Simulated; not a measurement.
Reactions of `F[CH]([SiH3])[AlH][SiH3]`.

Isolated molecules relaxed with PBE0-D4/def2-TZVP; ΔE leaves out vibrations. CCSD(T)/CBS is the MP2 limit (def2-TZVPP, def2-QZVPP) plus CCSD(T) − MP2 in def2-TZVPP, frozen cores. This one scheme is used for every species. For Br, Ge outer-core shells are correlated without core-valence functions, which leaves a few kJ/mol of doubt a bond. Scalar relativity is left out up to krypton. Each species was taken in one conformer, which may not be the lowest. Close contacts that the SMILES don't draw, and that count in the energies: Al···F 1.99 Å in `F[CH](F)[AlH][SiH3]`.

Q: Order these by ΔE at CCSD(T)/CBS, lowest first. (Best estimate.)
A. `F[CH]([SiH3])[AlH][SiH3]` + PH₃ → `[SiH3][AlH][PH2]` + `FC[SiH3]`
B. `F[CH]([SiH3])[AlH][SiH3]` + `[OH][GeH2][F]` → `[F][GeH2][O][SiH3]` + `F[CH]([AlH2])[SiH3]`
C. `F[CH]([SiH3])[AlH][SiH3]` + HBr → `FC([SiH3])Br` + `[AlH2][SiH3]`
D. `F[CH]([SiH3])[AlH][SiH3]` + `CN(C)N` → `CN(C)N[SiH3]` + `F[CH]([AlH2])[SiH3]`
E. `F[CH]([SiH3])[AlH][SiH3]` + `SC1CO1` → `F[CH]([SiH3])[AlH][SH]` + `[SiH3]C1CO1`
F. `F[CH]([SiH3])[AlH][SiH3]` + `C=CO[SiH2]F` → `C=CO[SiH2][SiH3]` + `F[CH](F)[AlH][SiH3]`
G. `F[CH]([SiH3])[AlH][SiH3]` + CH₄ → `[CH3][AlH][SiH3]` + `FC[SiH3]`

A: E (-1.58 eV), B (-0.94 eV), A (-0.63 eV), D (-0.22 eV), G (0.00 eV), C (+0.45 eV), F (+2.21 eV).

Largest T1 diagnostic: 0.014, for `[SiH3][AlH][PH2]`.

Wall-clock times of runs on species here (2 to 15 atoms): PBE0-D4/def2-TZVPP single point (20 runs), 0.25 to 4.5 s each; PBE0-D4/def2-TZVP vibrational analysis (14 runs), 1.7 s to 3.8 min each. They ran on 2 to 4 threads of various AMD EPYC and Arm Neoverse processors (where recorded). Some hosts were shared, and the program was a development build.
